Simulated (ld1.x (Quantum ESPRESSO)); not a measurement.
# How hard is this Ta (Z = 73) TM potential?

* Element: Ta
* Generator: ld1.x (Quantum ESPRESSO) 7.5
* Type: norm-conserving Troullier–Martins (Kleinman–Bylander form)
* Functional: LDA (PZ)
* Relativity: scalar-relativistic
* Frozen core: [Kr] 4d10 4f14
* Valence charge: 13
* Reference configuration: 5s2 5p6 5d3 6s2 6p0
* Partial waves: 5p (bound): rc 2.10 bohr; 5d (bound): rc 1.75 bohr; 5s (bound): rc 1.30 bohr
* Local potential: the s channel
* Core correction: none

Occupied shells without a wave of their own: 6s. They enter only through the test configuration that unscreens the potential.

The pseudo-atom Hamiltonian at the reference potential is diagonalised in spherical Bessel functions j_l(qr) that vanish at 20 bohr, with q² up to the cutoff. All-electron valence levels (Ry): 5p -2.9074, 6p -0.1089, 5d -0.2782, 5s -5.3793, 6s -0.4131.

Q: How do the lowest levels (Ry) of each channel move with the cutoff, and are there ghosts?

A:

```csv
cutoff (Ry),p #1,p #2,d #1,d #2,s #1,s #2,s #3,f #1,Σ f·Δε (mRy)
8,-2.3893,-0.0739,-0.0897,0.0670,-4.5810,-0.3469,0.0096,0.1086,5428.3
12,-2.7663,-0.0991,-0.1875,0.0622,-4.6554,-0.3493,0.0093,0.1086,2719.1
21,-2.9054,-0.1105,-0.2695,0.0598,-5.0824,-0.3856,0.0056,0.1086,712.4
30,-2.9067,-0.1108,-0.2777,0.0596,-5.2854,-0.4113,0.0030,0.1086,222.6
40,-2.9073,-0.1113,-0.2781,0.0596,-5.3381,-0.4217,0.0019,0.1086,91.3
50,-2.9074,-0.1116,-0.2782,0.0596,-5.3404,-0.4222,0.0018,0.1086,84.8
70,-2.9075,-0.1118,-0.2782,0.0596,-5.3648,-0.4237,0.0017,0.1086,32.8
90,-2.9075,-0.1118,-0.2782,0.0596,-5.3768,-0.4252,0.0015,0.1086,5.9
110,-2.9075,-0.1118,-0.2782,0.0596,-5.3776,-0.4254,0.0015,0.1086,3.8
160,-2.9075,-0.1118,-0.2782,0.0596,-5.3792,-0.4255,0.0015,0.1086,0.4
200,-2.9075,-0.1118,-0.2782,0.0596,-5.3793,-0.4255,0.0015,0.1086,0.2
400,-2.9075,-0.1118,-0.2782,0.0596,-5.3793,-0.4255,0.0015,0.1086,0.0
```

Result: no extra level below or beside the all-electron valence levels (p, d, s, f tested); 10 mRy is reached at 90 Ry and 1 mRy at 160 Ry.

Its largest configuration-test error is -725 meV.

The run behind this needed 2.6 s on one thread (processor not recorded).
